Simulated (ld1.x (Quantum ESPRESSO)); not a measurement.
# Building the PAW potential for bismuth (Bi) (PBEsol, scalar-relativistic).

The input file (ld1.x (Quantum ESPRESSO) 7.5):

```
&input
   title='Bi', zed=83., rel=1, dft='PBESOL', iswitch=3,
   config='[Xe] 4f14 5d10 6s2 6p3 6d-2',
   nld=3, rlderiv=2.60, eminld=-3.0, emaxld=5.0, deld=0.02
 /
 &inputp
   pseudotype=3, lpaw=.true., tm=.true., lloc=2,
   nlcc=.true., rcore=0.95,
   which_augfun='PSQ', rmatch_augfun_nc=.true.,
   file_pseudopw='Bi.UPF', file_wfcaegen='ae.wfc', file_wfcncgen='nc.wfc', file_beta='beta', file_chi='chi', file_wfcusgen='us.wfc'
 /
5
6S  1  0   2.00   0.00  1.40  1.80  0.0
6S  1  0   0.00   0.90  1.40  1.80  0.0
6P  2  1   3.00   0.00  2.00  2.25  0.0
6P  2  1   0.00   1.65  2.00  2.25  0.0
6D  3  2  -2.00   0.40  2.40  2.40  0.0
 &test
   configts(1)='6s2 6p3'
 /
```

Command:

```bash
ld1.x < Bi.in > Bi.out
```

Resulting log (shortened: banner, matrices, multipoles, cross overlaps and the repeated all-electron block are left out):

```
[... start of the log left out ...]
     s(5S/5S) =  1.000000  <r> =   0.8305  <r2> =    0.7725  r(max) =   0.7739
     s(5P/5P) =  1.000000  <r> =   0.9480  <r2> =    1.0129  r(max) =   0.8553
     s(4D/4D) =  1.000000  <r> =   0.4226  <r2> =    0.2060  r(max) =   0.3795
     s(4F/4F) =  1.000000  <r> =   0.4411  <r2> =    0.2322  r(max) =   0.3434
     s(5D/5D) =  1.000000  <r> =   1.2353  <r2> =    1.7682  r(max) =   1.0316
     s(6S/6S) =  1.000000  <r> =   2.1707  <r2> =    5.3375  r(max) =   1.8564
     s(6P/6P) =  1.000000  <r> =   3.0447  <r2> =   10.7482  r(max) =   2.4441

     ------------------------ End of All-electron run ------------------------

     --------------------- Generating PAW atomic setup --------------------

      Generating local pot.: lloc=2, matching radius rcloc =   2.4000

      Computing core charge for nlcc:

       r > 0.96 : true rho core
       r < 0.96 : rho core = a sin(br)/r    a=  33.02  b=   2.42

      Integrated core pseudo-charge :  23.84
      Wfc-us  6S rcutus= 1.788  Estimated cut-off energy=    13.59 Ry
      Wfc-us  6S rcutus= 1.788  Estimated cut-off energy=    16.29 Ry
      Wfc-us  6P rcutus= 2.239  Estimated cut-off energy=    14.61 Ry
      Wfc-us  6P rcutus= 2.239  Estimated cut-off energy=    18.08 Ry

     Required augmentation: PSQ   radius:    2.250000

     Q pseudized with Bessel functions
     Expected ecutrho=      98.8979 due to l1=  0   l2=  1

 %%%%%%%%%%%%%%%%%%%%%%%%%%%%%%%%%%%%%%%%%%%%%%%%%%%%%%%%%%%%%%%%%%%%%%%%%%%%%%
     Error in routine new_paw_hamiltonian (1):
     negative rho
 %%%%%%%%%%%%%%%%%%%%%%%%%%%%%%%%%%%%%%%%%%%%%%%%%%%%%%%%%%%%%%%%%%%%%%%%%%%%%%

     stopping ...
```

The run stopped because the spherical valence density built from the smooth waves and the augmentation charge turned negative at some radius.

The run took about 0.17 s on one core of a shared server CPU.
